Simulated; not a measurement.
Values are calculated unless marked as measured or tabulated.
Trend from Hf4+ to Rn4+: ionisation energy by Delta-SCF between NIST ground configurations, and size. Level of theory: Dirac Kohn-Sham, PBE, spin-unpolarised, spherical densities, finite nucleus; open shells are shared between the two j in proportion to 2j + 1; Fermi nuclear charge, rms radius of each element as measured or else 0.836 A^(1/3) + 0.57 fm (a radial shooting solver on a logarithmic mesh with Libxc functionals).

| species | configuration | configuration of the ion | IE (eV) | NIST (eV) | kind | -e(HOMO) (eV) | outermost | <r> outermost (bohr) |
|---|---|---|---|---|---|---|---|---|
| Hf4+ | [Xe] 4f14 | [Xe] 4f13 | 69.543 | 68.37 | semi-emp. | 57.045 (4f7/2) | 5p3/2 | 1.33 |
| Ta4+ | [Xe] 4f14 5d1 | [Xe] 4f14 | 47.516 | 48.27 | semi-emp. | 40.731 (5d5/2) | 5d5/2 | 1.75 |
| W4+ | [Xe] 4f14 5d2 | [Xe] 4f14 5d1 | 50.060 | 51.6 | semi-emp. | 43.030 (5d5/2) | 5d5/2 | 1.68 |
| Re4+ | [Xe] 4f14 5d3 | [Xe] 4f14 5d2 | 52.586 | 52 | theory | 45.306 (5d5/2) | 5d5/2 | 1.61 |
| Os4+ | [Xe] 4f14 5d4 | [Xe] 4f14 5d3 | 55.093 | 55 | theory | 47.555 (5d5/2) | 5d5/2 | 1.55 |
| Ir4+ | [Xe] 4f14 5d5 | [Xe] 4f14 5d4 | 57.579 | 57 | theory | 49.777 (5d5/2) | 5d5/2 | 1.50 |
| Pt4+ | [Xe] 4f14 5d6 | [Xe] 4f14 5d5 | 60.045 | 56 | theory | 51.972 (5d5/2) | 5d5/2 | 1.45 |
| Au4+ | [Xe] 4f14 5d7 | [Xe] 4f14 5d6 | 62.493 | 60 | theory | 54.143 (5d5/2) | 5d5/2 | 1.40 |
| Hg4+ | [Xe] 4f14 5d8 | [Xe] 4f14 5d7 | 64.926 | 61.2 | exp. | 56.294 (5d5/2) | 5d5/2 | 1.36 |
| Tl4+ | [Xe] 4f14 5d9 | [Xe] 4f14 5d8 | 67.345 | 62.6 | exp. | 58.425 (5d5/2) | 5d5/2 | 1.31 |
| Pb4+ | [Xe] 4f14 5d10 | [Xe] 4f14 5d9 | 69.753 | 68.8 | semi-emp. | 60.540 (5d5/2) | 5d5/2 | 1.28 |
| Bi4+ | [Xe] 4f14 5d10 6s1 | [Xe] 4f14 5d10 | 56.500 | 54.86 | exp. | 50.864 (6s1/2) | 6s1/2 | 1.95 |
| Po4+ | [Hg] | [Xe] 4f14 5d10 6s1 | 59.612 | 57 | theory | 53.785 (6s1/2) | 6s1/2 | 1.89 |
| At4+ | [Hg] 6p1 | [Hg] | 47.442 | 50.390 | semi-emp. | 40.805 (6p3/2) | 6p3/2 | 2.23 |
| Rn4+ | [Hg] 6p2 | [Hg] 6p1 | 50.332 | 53 | theory | 43.293 (6p3/2) | 6p3/2 | 2.14 |

Reference values: NIST Atomic Spectra Database (exp. = measured, semi-emp. = semi-empirical, theory = theoretical value adopted there). Spin polarisation and multiplet splitting are left out, so open shells lie too high by an amount that depends on their filling. Sharing an open shell by 2j + 1 raises it above the true ground level by a part of the spin-orbit splitting, which enters the differences from NIST.

Beside tabulated values, note that spin-unpolarised runs miss the spin-polarisation part of the exchange energy of open shells.

Timing: 30 timed runs behind this took 0.19 to 0.22 s of wall time each (median 0.21 s), on one thread (processor not recorded).
